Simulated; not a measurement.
A set of 12 reactions (hydrogenolysis), with CCSD(T)/CBS values in kJ/mol:

```
                                                    reaction     ΔE
                 `C/C=C/C(F)(F)F` + H₂ → `C/C=C/C(F)F` + H–F  -46.6
              `C=[CH][Zn][SiH3]` + H₂ → `C=[CH][ZnH]` + SiH₄    7.3
                           `CCNCCNCC` + H₂ → `CCNC` + `CCNC`  -55.0
                 `CC[CH2][GeH3]` + H₂ → `C[CH2][GeH3]` + CH₄  -65.5
                          `C=C(S)[SeH]` + H₂ → `C=CS` + H₂Se  -55.4
                 `C/C=C/C(F)(F)F` + H₂ → `C=CC(F)(F)F` + CH₄  -53.4
                         `CB(C)N=C=O` + H₂ → `CBC` + `N=C=O`   98.4
           `C[O][Ga]([SH])[Cl]` + H₂ → `C[O][GaH][SH]` + HCl   96.5
                       `CC1(C)CCCC1` + H₂ → `CC1CCCC1` + CH₄  -58.1
               `OC[SiH](Cl)[SeH]` + H₂ → H₂Se + `OC[SiH2]Cl`   45.0
        `[CH3][In]([NH2])[SH]` + H₂ → `[CH3][InH][SH]` + NH₃   -3.5
`[CH3][AlH][SiH](F)[SiH3]` + H₂ → `[CH3][AlH][SiH2]F` + SiH₄  -18.0
```

Program: an electronic-structure code. Geometries: PBE0-D4/def2-TZVP. ΔE: electronic, gas phase. CBS: MP2 limit from def2 TZ/QZ plus the TZ coupled-cluster correction, frozen cores. This one scheme is used for every species. Double bonds are as drawn, so ΔE can hold a change between cis and trans. DFT in def2-TZVPP. HSE06 is defined as in plane-wave codes. Elements past krypton have def2 core potentials. For Ga, Ge, In, Se outer-core shells are correlated without core-valence functions, which leaves a few kJ/mol of doubt a bond. Scalar relativity is left out up to krypton. Each species was taken in one conformer, which may not be the lowest.

Question: Give the mean, mean absolute and largest difference (level minus CCSD(T)/CBS, kJ/mol) for: BLYP-D4, r2SCAN-D4, r2SCANh-D4, HSE06-D4, CAM-B3LYP-D4, ωB97M-V, PBE, r2SCAN, PBE0, HSE06, SCS-MP2/def2-TZVPP, CCSD/def2-TZVPP, CCSD(T)/def2-TZVPP, HF/CBS(def2). (Best estimate.)

Answer: The calculation gave: 
| level | mean | mean absolute | largest |
| --- | --- | --- | --- |
| BLYP-D4 | 1.3 | 3.8 | 11.8 |
| r2SCAN-D4 | 2.1 | 5.1 | 21.5 |
| r2SCANh-D4 | 0.9 | 5.0 | 18.9 |
| HSE06-D4 | -0.5 | 4.8 | -13.0 |
| CAM-B3LYP-D4 | -5.5 | 7.7 | 12.5 |
| ωB97M-V | -2.2 | 4.6 | 14.3 |
| PBE | -2.7 | 7.5 | -14.6 |
| r2SCAN | 0.4 | 5.3 | 21.1 |
| PBE0 | -5.6 | 7.6 | -16.4 |
| HSE06 | -5.4 | 7.5 | -16.3 |
| SCS-MP2/def2-TZVPP | -2.1 | 3.8 | -11.7 |
| CCSD/def2-TZVPP | -6.7 | 7.1 | -12.1 |
| CCSD(T)/def2-TZVPP | -1.9 | 2.9 | -6.3 |
| HF/CBS(def2) | -22.1 | 23.1 | -36.4 |

The largest T1 diagnostic in the set is 0.018, for `N=C=O` (customary mark 0.02).

CCSD(T)/CBS is a level of theory with its own doubt, and the functionals carry their triple-zeta basis error, so these figures describe this set and don't rank the functionals.

Wall times of runs on species here (2 to 24 atoms): BLYP-D4/def2-TZVPP single point (31 runs), 0.1 to 4.9 s each on 2 to 4 threads, plus one NVIDIA H100 GPU for 3 of the runs; r2SCAN-D4/def2-TZVPP single point (31 runs), 0.2 to 7 s each on 2 to 4 threads, plus one NVIDIA H100 GPU for 3 of the runs; B97M-V/def2-TZVPP single point (31 runs), 0.15 to 13 s each on 2 to 4 threads, plus one NVIDIA H100 GPU for 3 of the runs; PBE0-D4/def2-TZVP vibrational analysis (28 runs), 0.15 s to 3.7 min each on 2 to 4 threads. They ran on various AMD EPYC, Arm Neoverse and Intel Xeon processors (where recorded). Some hosts and some GPUs were shared with other jobs. The program was a development build.
